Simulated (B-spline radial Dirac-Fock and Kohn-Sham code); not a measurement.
# Magnetic form factor of the 5d shell of At¹⁵⁺

System: the At¹⁵⁺ ion, configuration [Xe] 4f14 5d2.

Method: relativistic Hartree-Fock (Dirac-Fock) wave functions, averaged over the configuration. Computed with a radial B-spline solver. ⟨j_K⟩ is the integral of the 5d radial density with the spherical Bessel function j_K(4πsr), s = sin θ/λ.

```tsv
s (Å⁻¹)	⟨j0⟩	⟨j2⟩	⟨j4⟩
0	1.0000	0.0000	0.0000
0.05	0.9814	0.0074	0.0000
0.1	0.9275	0.0286	0.0003
0.15	0.8432	0.0608	0.0014
0.2	0.7359	0.0999	0.0042
0.25	0.6147	0.1410	0.0093
0.3	0.4889	0.1793	0.0175
0.35	0.3670	0.2108	0.0287
0.4	0.2562	0.2325	0.0427
0.45	0.1614	0.2430	0.0588
0.5	0.0855	0.2420	0.0757
0.6	-0.0091	0.2109	0.1072
0.7	-0.0395	0.1557	0.1281
0.8	-0.0301	0.0958	0.1335
0.9	-0.0044	0.0454	0.1239
1	0.0213	0.0111	0.1035
1.1	0.0388	-0.0067	0.0781
1.2	0.0464	-0.0116	0.0528
1.4	0.0391	-0.0008	0.0146
1.6	0.0207	0.0147	-0.0022
```

Radial moments of the shell: ⟨r²⟩ = 1.015, ⟨r⁴⟩ = 1.458, ⟨r⁶⟩ = 2.757 in powers of bohr.
